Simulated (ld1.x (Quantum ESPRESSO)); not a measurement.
BLYP TM dataset for uranium (U), scalar-relativistic all-electron reference.

```
Element                 : uranium
Generator               : ld1.x (Quantum ESPRESSO) 7.5
Type                    : norm-conserving Troullier–Martins (Kleinman–Bylander form)
Functional              : BLYP
Relativity              : scalar-relativistic
Frozen core             : [Xe] 4f14 5d10 6s2
Valence charge          : 12
Reference configuration : 5f3 6p6 6d0 7s0 7p0 (charge +3)
Partial waves           : 7s (bound, empty): rc 2.55 bohr; 6d (bound, empty): rc 3.70 bohr; 5f (bound): rc 1.60 bohr; 6p (bound): rc 2.40 bohr
Local potential         : the p channel
Core correction         : none
```

All-electron outer shells of the reference configuration (BLYP, scalar-relativistic, ld1.x):

```
shell  level (eV)  outermost node (bohr)  outermost maximum (bohr)
   5d     -121.37                   0.43                      0.80
   6s      -70.30                   0.78                      1.35
   6p      -45.31                   0.89                      1.61
   5f      -25.52                   0.44                      1.05
   6d      -22.25                   1.07                      2.21
   7s      -22.08                   1.72                      3.09
   7p      -16.21                   2.10                      3.77
```

Estimate the cutoffs (Ry, on a coarse ladder) from which the occupation-weighted sum of valence levels, in a spherical-Bessel basis at the reference potential, stays within 10 and 1 mRy of its value at 400 Ry.

100 Ry and 110 Ry.

Does the potential have ghost states?

Ghost states, extra bound levels that the all-electron valence spectrum of the same l lacks: s at -25.9 eV, p at -16.5 eV. A true bound ghost makes a file unfit for plane-wave use.

Which valence shell sets the plane-wave cutoff?

5f: its level needs 100 Ry to come within 1 mRy, against 25 Ry for 6p.

Its largest configuration-test error is +53 meV (5f3 6p6 6d2 7s0 7p0). 5 of 7 tests not solved or not reliable. Not counted: 5f3 6p6 6d1 7s1 7p0 (solver errors, printed error -790 eV); 5f3 6p5 6d1 7s2 7p0 (solver errors, printed error -703 eV); 5f3 6p6 6d1.5 7s1.5 7p0 (solver errors, printed error -147 eV); 2 more.

The calculation behind this needed 4.4 s (wall time) on one thread (processor not recorded).
